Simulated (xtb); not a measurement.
HLiO (SMILES [Li][OH]), singlet, at a GFN2-xTB geometry (such geometries of metal compounds can be far from the true shape).

Here is a job for xtb.
```
$ xtb mol.xyz --gfn 2 --opt --json

# file mol.xyz
3

Li    -0.00000000    -0.00000000    -1.22243847
O      0.00000000     0.00000000     0.30206210
H      0.00000000     0.00000000     1.25081859
```

### Question
Estimate the dipole moment that GFN2-xTB in xtb 6.7.1 returns for this input.

### Answer
3.65 D

### Question
Estimate the total energy at the end of the optimisation that GFN2-xTB returns for this input.

### Answer
-4.8682 Eh

### Question
Estimate the HOMO-LUMO gap that GFN2-xTB returns for this input.

### Answer
4.12 eV
